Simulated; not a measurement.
The numbers below are computed, except where a source is named.
Cm23+, configuration [Xe] 4f14 5d5. Code: a radial shooting solver on a logarithmic mesh with Libxc functionals. Model: Dirac Kohn-Sham, exchange-only PBE, spin-unpolarised, spherical densities, finite nucleus; open shells fill j = l - 1/2 first; Fermi nuclear charge, rms radius 5.8153 fm.

Radial electron density D(r) = 4 pi r^2 rho(r):

r (bohr)   D(r) (e/bohr)
0.0007903          21.44
0.001046           30.61
0.001384           42.94
0.001816           58.40
0.002403           77.91
0.003179           100.2
0.004173           122.2
0.005521           141.3
0.007306           151.9
0.009666           150.5
0.01269            140.6
0.01679            133.1
0.02221            142.9
0.02939            169.8
0.03858            187.6
0.05104            173.4
0.06753            152.0
0.08936            168.2
0.1173             182.3
0.1552             140.2
0.2053             115.9
0.2695             133.4
0.3566             100.7
0.4718             51.68
0.6243             35.46
0.8195             18.38
1.084              3.722
1.435             0.2304
1.898           0.003111

D(r) has 4 maxima, at r = 0.00811, 0.0395, 0.111, 0.272 bohr, and minima at 0.0171, 0.0697, 0.196 bohr, inside which lie 2.10, 10.85, 30.16 electrons.

Timing: the calculation behind this took 0.14 s of wall time on one thread (processor not recorded).
